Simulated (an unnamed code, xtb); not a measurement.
**A geometry optimisation of CClFSi− with r2SCAN-D4/def2-SVPD**

The starting geometry of this gas-phase doublet has its atoms placed at random.

```xyz
4

C     0.7607    1.5130    0.4817
Cl   -0.0664    0.0745   -1.7226
F    -0.3549   -1.6016    0.4237
Si   -0.9984   -0.0858    0.6109
```

**Question.** Guess where an optimisation with r2SCAN-D4/def2-SVPD ends from this start.

**Answer.** It ends as a structure given below by its coordinates. Contacts that close: C1–Si4 (2.38 → 1.75 Å), Cl2–Si4 (2.52 → 2.18 Å).

The energy falls by 2.07 eV over 12 steps:

| step | E − E(last) (eV) |
| --- | --- |
| 1 | 2.075 |
| 2 | 1.131 |
| 3 | 0.878 |
| 5 | 0.327 |
| 6 | 0.224 |
| 7 | 0.103 |
| 8 | 0.034 |
| 10 | 0.002 |
| 11 | 0.000 |
| 12 | 0.000 |

Final geometry (Å):

```xyz
4

C     0.4318    1.4343    1.0883
Cl   -0.5127   -0.0883   -1.9934
F    -0.4722   -1.5163    0.5577
Si   -0.1060    0.0705    0.1410
```

From the same start GFN2-xTB ends elsewhere, at `F/[Si-]=[C]\Cl`.

From so rough a start the end depends on the optimiser's path, so another program may land elsewhere. The end wasn't checked by frequencies. Open shells are spin-unrestricted. Run with the unnamed code, 69 s on 2 threads of Intel(R) Xeon(R) 6975P-C (Granite Rapids), with other jobs on the host.
